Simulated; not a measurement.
## Ligand exchange: GaH2I + C2H6S → GaH2(SH) + C2H5I

Species: GaH2I `[GaH2][I]`, singlet; C2H6S `CCS`, singlet; GaH2(SH), singlet; C2H5I `CCI`, singlet. The partners trade I for SH: Ga–I and C–SH bonds give way to Ga–SH and C–I.

Shapes, held fixed at every level: PBE0-D4/def2-TZVP. Flexible molecules stand in one conformer, not always the lowest. Programs: an electronic-structure code. The zero-point and thermal change to 298 K, harmonic and unscaled (PBE0-D4/def2-TZVP), is -1.3 kJ/mol.

| level | kind | ΔH(298 K) (kJ/mol) | less CCSD(T)/def2-TZVPP | core time (sum over the molecules) |
| --- | --- | --- | --- | --- |
| B3LYP-D4/def2-TZVPP | global hybrid | +26.7 | +2.4 | 24 s |
| BHLYP-D4/def2-TZVPP | global hybrid | +33.6 | +9.3 | 19 s |
| PBE0-D4/def2-TZVPP | global hybrid | +30.3 | +6.0 | 17 s |
| wB97M-V/def2-TZVPP | range-separated hybrid | +29.9 | +5.6 | 64 s |
| wB97X-V/def2-TZVPP | range-separated hybrid | +30.9 | +6.6 | 47 s |
| B2PLYP/def2-TZVPP | double hybrid | +26.9 | +2.6 | 32 s |
| CCSD(T)/def2-SVP | coupled cluster or CI | +34.0 | +9.7 | 18 s |
| CCSD(T)/def2-TZVPP | coupled cluster or CI | +24.3 | 0.0 | 4.4 min |

The highest level, CCSD(T)/def2-TZVPP, gives ΔH(298 K) = +24.3 kJ/mol; the levels span +24.3 to +34.0. The column of differences is taken from that level and isn't an error. No measured value is set beside it here. For atoms past krypton def2 sets carry core potentials with scalar relativity. Relativity is left out for Ga unless named. Correlated rows may include outer-core shells of Ga, I, which these sets cover unevenly. Core time is wall time times threads, on shared x86 and Arm servers, and rough.

Timing: 36 timed runs behind this (inputs of 4 to 9 atoms) needed 0.85 to 51 s of wall time each (median 2.7 s), on 2 to 4 threads of Arm Neoverse V2 or Intel Xeon Platinum 8259CL (where recorded). Among them: CCSD(T)/def2-SVP single point (4 runs), 0.85 to 1.9 s each; PBE0-D4/def2-TZVP vibrational analysis (4 runs), 29 to 51 s each. The times give a sense of scale, and aren't a controlled comparison. Some hosts were shared, so the times are rough. The program was a development build.
